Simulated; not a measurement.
All-electron atom: Pu III in [Rn] 5f6 (the NIST ground configuration). All-electron calculation, Dirac Kohn-Sham, revPBE, spin-unpolarised, spherical densities, finite nucleus; open shells fill j = l - 1/2 first; Fermi nuclear charge, rms radius 5.8948 fm. Program: a radial shooting solver on a logarithmic mesh with Libxc functionals.

Normalised radial functions P(r) = r R(r) (large component), r in bohr:

r	5f7/2
0.0005347	0.0000
0.0008573	0.0000
0.001374	0.0000
0.002221	0.0000
0.003561	0.0000
0.005709	0.0000
0.009152	0.0001
0.01467	0.0005
0.02371	0.0026
0.03801	0.0121
0.06095	0.0491
0.09771	0.1562
0.1566	0.3460
0.2511	0.4288
0.4058	0.0533
0.6507	-0.6140
1.043	-0.8858
1.672	-0.6476
2.681	-0.3041
4.333	-0.0872
6.946	-0.0107
11.14	-0.0003

5f7/2 (empty): eigenvalue -14.206 eV, 1 radial node at r = 0.422 bohr, <r> = 1.43 bohr, 90 % of the charge inside 2.35 bohr.

Run time: the run behind this took 0.18 s of wall time on one thread (processor not recorded).
